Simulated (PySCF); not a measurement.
# [V(NCH)3]2+: pyramidal angle scan

The complex [V(NCH)3]2+ (charge +2) contains V(II), shell d3. The structure is a model geometry with rigid ligands and bond lengths from ionic radii, not a minimum; coordination trigonal planar, point group D3h, metal–donor distances 2.03 Å.

```
10

V     0.000    0.000    0.000
N     2.030    0.000    0.000
C     3.180    0.000    0.000
H     4.260    0.000    0.000
N    -1.015    1.758    0.000
C    -1.590    2.754    0.000
H    -2.130    3.689    0.000
N    -1.015   -1.758    0.000
C    -1.590   -2.754    0.000
H    -2.130   -3.689    0.000
```

Method (PySCF 2.14, density fitting): CASSCF(3,5) with orbitals averaged over all microstates of the shell, strongly contracted NEVPT2 on the averaged canonical orbitals; basis x2c-TZVPall on the metal, x2c-SVPall elsewhere; spin-free X2C; gas phase; spin-orbit coupling by state interaction with the mean-field operator over all roots.

The angle between each bond and z grows from 90° (planar).

| pyramidal angle | group | ground | next state (NEVPT2) / cm⁻¹ | orbital energies above the lowest (CASSCF fit) / cm⁻¹ | D / cm⁻¹ | μeff(300 K) / μB |
| --- | --- | --- | --- | --- | --- | --- |
| 90.0° | D3h | 4E' | 4A2' 10 | 0 0 618 6927 6927 | – | 3.70 |
| 95.0° | C3v | 4A2 | 4E 1440 | 0 0 546 6900 6900 | -4.11 | 3.79 |
| 100.0° | C3v | 4A2 | 4E 3127 | 0 0 348 6837 6837 | -2.56 | 3.82 |
| 105.0° | C3v | 4A2 | 4E 4661 | 0 0 77 6785 6785 | -1.92 | 3.83 |
| 110.0° | C3v | 4A2 | 4E 5965 | 0 194 194 6993 6993 | -1.47 | 3.84 |

At 90.0° the ground state is orbitally degenerate, so the regular structure would distort there (Jahn–Teller).

The geometry is a model, and the complex may not exist in this form. 4A2' (10 cm⁻¹) lies within 300 cm⁻¹ of 4E' at NEVPT2 level, inside the method's error: their order is undecided, and g values and low-temperature moments can hang on it.

Cost: 5 timed runs behind this (inputs of 10 atoms) needed 7.7 to 14 s of wall time each (median 8.4 s), on one thread of Intel Xeon 6975P-C. The hosts were shared with other jobs, which can slow a run.
